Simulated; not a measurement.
Relaxation of CoCp(CO)2 (C7H5CoO2) with RKS PBE-D4/def2-SVP.

```sh
$ dft run in.yaml --threads 4 --pin off --events-out ev --progress --plain --max-ram 4787MiB
```

```yaml
crystal:
  periodic: [false, false, false]
  atoms:
    - {symbol: Co, position_ang: [0.008630, 0.008410, -0.769550]}
    - {symbol: C, position_ang: [1.183670, 0.089740, 0.924790]}
    - {symbol: C, position_ang: [0.445690, -1.130640, 0.980470]}
    - {symbol: C, position_ang: [-0.913170, -0.796380, 0.954090]}
    - {symbol: C, position_ang: [-1.020870, 0.634450, 0.940920]}
    - {symbol: C, position_ang: [0.273580, 1.178420, 0.988280]}
    - {symbol: H, position_ang: [2.253760, 0.167710, 1.048800]}
    - {symbol: H, position_ang: [0.865680, -2.113640, 1.119360]}
    - {symbol: H, position_ang: [-1.741370, -1.476480, 1.078880]}
    - {symbol: H, position_ang: [-1.943100, 1.181690, 1.064310]}
    - {symbol: H, position_ang: [0.531940, 2.214370, 1.135260]}
    - {symbol: C, position_ang: [1.275220, -0.016780, -1.963680]}
    - {symbol: O, position_ang: [2.100240, -0.029500, -2.758220]}
    - {symbol: C, position_ang: [-1.250580, 0.034870, -1.971510]}
    - {symbol: O, position_ang: [-2.069300, 0.053760, -2.772200]}
basis:
  gaussian: {orbitals: def2-SVP}
hamiltonian: {xc: pbe, dispersion: d4}
scf: {lower_state_search: "off"}
output: {orbitals: {seedname: orbitals}}
relax: {f_tol: 0.02, max_steps: 100}
```

It took 15 s on 4 threads of Arm Neoverse V2 on a shared host.

Positions (Å) and forces (eV/Å) at steps 1, 2, 3, 4, 6 of 6:

```xyz
15
step=1 energy=-49031.3615 eV
Co    0.009    0.008   -0.770    0.009   -0.036   -0.190
C     1.184    0.090    0.925    0.206    0.028    0.384
C     0.446   -1.131    0.980    0.072   -0.308    0.038
C    -0.913   -0.796    0.954   -0.138   -0.225    0.192
C    -1.021    0.634    0.941   -0.167    0.188    0.278
C     0.274    1.178    0.988    0.052    0.346    0.007
H     2.254    0.168    1.049    0.662    0.057   -0.256
H     0.866   -2.114    1.119    0.250   -0.656   -0.186
H    -1.741   -1.476    1.079   -0.507   -0.462   -0.220
H    -1.943    1.182    1.064   -0.564    0.371   -0.235
H     0.532    2.214    1.135    0.155    0.687   -0.174
C     1.275   -0.017   -1.964   -1.730    0.035    1.599
O     2.100   -0.029   -2.758    1.511   -0.026   -1.401
C    -1.251    0.035   -1.972    1.692   -0.031    1.591
O    -2.069    0.054   -2.772   -1.502    0.034   -1.425
15
step=2 energy=-49031.5712 eV
Co    0.008    0.007   -0.720   -0.007   -0.029   -0.133
C     1.190    0.091    0.972    0.408    0.032    0.013
C     0.450   -1.145    1.006    0.151   -0.291    0.023
C    -0.919   -0.805    0.991   -0.294   -0.232   -0.004
C    -1.027    0.641    0.983   -0.335    0.204    0.005
C     0.276    1.196    1.011    0.090    0.302    0.045
H     2.287    0.172    0.981   -0.057   -0.003   -0.060
H     0.878   -2.157    1.025   -0.034    0.082   -0.029
H    -1.765   -1.507    0.997    0.058    0.051   -0.040
H    -1.970    1.205    0.989    0.058   -0.036   -0.048
H     0.539    2.261    1.039   -0.021   -0.086   -0.026
C     1.271   -0.018   -1.910   -0.338    0.011    0.229
O     2.111   -0.031   -2.714    0.154   -0.004   -0.093
C    -1.248    0.035   -1.919    0.313   -0.004    0.215
O    -2.081    0.056   -2.731   -0.147    0.004   -0.098
15
step=3 energy=-49031.5802 eV
Co    0.006    0.005   -0.708   -0.007   -0.008   -0.045
C     1.198    0.092    0.976    0.043    0.008   -0.001
C     0.453   -1.148    1.013    0.002   -0.024   -0.037
C    -0.923   -0.809    0.996   -0.010   -0.032   -0.031
C    -1.033    0.643    0.987   -0.020    0.034   -0.018
C     0.277    1.199    1.019    0.002    0.027   -0.027
H     2.293    0.174    0.951   -0.037   -0.002    0.019
H     0.880   -2.158    1.012   -0.009    0.016    0.007
H    -1.767   -1.510    0.975    0.022    0.015    0.015
H    -1.974    1.208    0.964    0.027   -0.015    0.017
H     0.540    2.263    1.027   -0.006   -0.016    0.004
C     1.265   -0.020   -1.894   -0.108    0.001    0.024
O     2.110   -0.033   -2.697    0.019    0.000    0.026
C    -1.244    0.036   -1.905    0.097   -0.006    0.027
O    -2.080    0.058   -2.716   -0.014    0.003    0.021
15
step=4 energy=-49031.5811 eV
Co    0.006    0.005   -0.709   -0.005   -0.003    0.007
C     1.198    0.092    0.975   -0.010   -0.001   -0.007
C     0.453   -1.149    1.008   -0.001    0.027   -0.001
C    -0.923   -0.809    0.992    0.008    0.017   -0.006
C    -1.033    0.644    0.985    0.010   -0.012   -0.005
C     0.277    1.199    1.015   -0.001   -0.026    0.004
H     2.292    0.175    0.957   -0.002    0.000   -0.001
H     0.880   -2.158    1.009    0.001   -0.003    0.002
H    -1.766   -1.510    0.978   -0.001   -0.001    0.001
H    -1.973    1.208    0.968    0.000    0.000    0.000
H     0.539    2.263    1.025    0.001    0.003    0.003
C     1.262   -0.020   -1.893   -0.037    0.001   -0.020
O     2.109   -0.034   -2.693    0.014   -0.001    0.019
C    -1.242    0.036   -1.904    0.032   -0.003   -0.012
O    -2.079    0.058   -2.713   -0.010    0.002    0.015
15
step=6 energy=-49031.5813 eV
Co    0.005    0.004   -0.709    0.002    0.002    0.009
C     1.198    0.093    0.973   -0.001    0.000    0.000
C     0.453   -1.148    1.007    0.002   -0.004    0.003
C    -0.923   -0.809    0.991   -0.002    0.000    0.003
C    -1.033    0.644    0.984   -0.001   -0.002    0.002
C     0.277    1.199    1.014    0.001    0.004    0.002
H     2.292    0.175    0.955    0.003    0.000   -0.001
H     0.881   -2.157    1.009    0.000    0.000    0.000
H    -1.765   -1.510    0.977   -0.001   -0.001   -0.001
H    -1.973    1.207    0.968   -0.002    0.001   -0.001
H     0.539    2.263    1.026    0.000    0.000    0.000
C     1.260   -0.021   -1.893    0.005    0.001   -0.017
O     2.113   -0.036   -2.687    0.004   -0.001    0.008
C    -1.241    0.036   -1.904   -0.007    0.000   -0.013
O    -2.083    0.060   -2.709   -0.002    0.001    0.005
```

The relaxation made no stability test and no search for a lower SCF solution.
